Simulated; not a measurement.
GeH2Me(NMeEt) (C4H13GeN) was relaxed with B3LYP-D4 (def2-SVP) in these states: charge +1 doublet, neutral singlet. The geometries follow in no particular order.

A:

```xyz
19

Ge    1.018    0.794   -0.761
H     2.197   -0.222   -0.851
H     0.528    1.110   -2.191
C     1.634    2.402    0.177
H     2.083    2.148    1.148
H     0.789    3.087    0.344
H     2.395    2.919   -0.428
N    -0.464    0.125    0.128
C    -0.398   -0.074    1.561
C    -1.368   -0.768   -0.579
C    -0.925   -2.234   -0.675
H    -1.415   -0.051    1.998
H     0.068   -1.032    1.878
H     0.174    0.737    2.040
H    -2.358   -0.723   -0.084
H    -1.522   -0.372   -1.599
H    -1.674   -2.836   -1.215
H     0.033   -2.325   -1.213
H    -0.793   -2.685    0.322
```

B:

Cartesian coordinates in Å:
```
Ge -0.5829 -0.6767 1.3686
H -1.5946 -1.7238 0.8845
H 0.7487 -1.2520 1.8585
C -1.3282 0.7964 2.3998
H -2.1867 1.2432 1.8783
H -0.5617 1.5615 2.5892
H -1.6748 0.3939 3.3644
N -0.0519 0.1506 -0.3439
C -1.0443 0.7008 -1.2300
C 1.3345 0.2071 -0.7612
C 1.7568 -1.1169 -1.4378
H -0.9634 1.8070 -1.2212
H -0.8513 0.3781 -2.2690
H -2.0608 0.4135 -0.9296
H 1.4698 1.0498 -1.4578
H 1.9599 0.3766 0.1306
H 2.8111 -1.0254 -1.7376
H 1.6654 -1.9696 -0.7489
H 1.1544 -1.3141 -2.3367
```

Question: Judge from the bond lengths which geometry belongs to which state (an estimate).

Answer: A is the neutral singlet (Ge1–N8 1.853 Å, Ge1–H2 1.558 Å, Ge1–C4 1.961 Å); B is the charge +1 doublet (Ge1–N8 1.975 Å, Ge1–H2 1.534 Å, Ge1–C4 1.946 Å).

Of two timed runs behind this (B3LYP-D4/def2-SVP relaxation; inputs of 19 atoms), the shorter took 18 s of wall time and the longer 1.9 min, on 4 threads of Arm Neoverse V2. Launch command: `dft run in.yaml --threads 4 --pin off --events-out ev --progress --plain --max-ram 8704MiB`. The hosts were shared, and the program was a development build.
